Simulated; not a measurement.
```yaml
crystal:
  periodic: [false, false, false]
  atoms:
    - {symbol: C, position_ang: [-3.358479, 2.139129, -0.896621]}
    - {symbol: C, position_ang: [-2.550559, 1.429263, 0.181507]}
    - {symbol: N, position_ang: [-1.508560, 0.559430, -0.322406]}
    - {symbol: C, position_ang: [-2.008226, -0.625904, -0.980263]}
    - {symbol: Hf, position_ang: [0.506231, 0.890136, -0.180671]}
    - {symbol: O, position_ang: [0.701440, 2.302843, 1.143661]}
    - {symbol: O, position_ang: [1.357305, 1.317178, -1.878024]}
    - {symbol: N, position_ang: [1.314304, -0.901131, 0.391395]}
    - {symbol: C, position_ang: [0.700006, -1.674577, 1.445848]}
    - {symbol: C, position_ang: [2.502748, -1.513818, -0.164050]}
    - {symbol: C, position_ang: [3.701208, -1.535742, 0.775218]}
    - {symbol: H, position_ang: [-4.110242, 2.792126, -0.445334]}
    - {symbol: H, position_ang: [-2.706239, 2.751478, -1.524745]}
    - {symbol: H, position_ang: [-3.882547, 1.431587, -1.542979]}
    - {symbol: H, position_ang: [-2.090152, 2.180081, 0.831896]}
    - {symbol: H, position_ang: [-3.238242, 0.848187, 0.818282]}
    - {symbol: H, position_ang: [-1.183576, -1.298835, -1.237489]}
    - {symbol: H, position_ang: [-2.549677, -0.409398, -1.910980]}
    - {symbol: H, position_ang: [-2.692095, -1.188359, -0.325794]}
    - {symbol: H, position_ang: [1.115363, 2.701086, 1.902535]}
    - {symbol: H, position_ang: [1.343440, 1.621983, -2.779535]}
    - {symbol: H, position_ang: [1.322166, -1.748525, 2.347919]}
    - {symbol: H, position_ang: [-0.251440, -1.224489, 1.747860]}
    - {symbol: H, position_ang: [0.480719, -2.701036, 1.113195]}
    - {symbol: H, position_ang: [2.776672, -0.973548, -1.076074]}
    - {symbol: H, position_ang: [2.273053, -2.546978, -0.473659]}
    - {symbol: H, position_ang: [3.974247, -0.520096, 1.073284]}
    - {symbol: H, position_ang: [4.565017, -1.992138, 0.284555]}
    - {symbol: H, position_ang: [3.496115, -2.109955, 1.681451]}
basis:
  gaussian: {orbitals: def2-mTZVP}
magnetization: {spin_polarized: true, initial_magnetization: 0}
hamiltonian: {xc: {name: HF}}
correlation: {method: mp2, frozen_orbitals: {C: 9}}
accuracy: high
scf: {lower_state_search: full}
```

```sh
$ dft run in.yaml --threads 11 --pin off --events-out ev --progress --plain --max-ram 174080MiB --backend cuda --devices 0, --max-vram 75GiB
```

It prints (some lines left out):

```
Functional definition: HF
Error: "frozen_orbitals" has no count for N
```

Something in this input is off. What?

Frozen orbitals are typed for one element alone, and the program wants a count for each. The program refused the input.
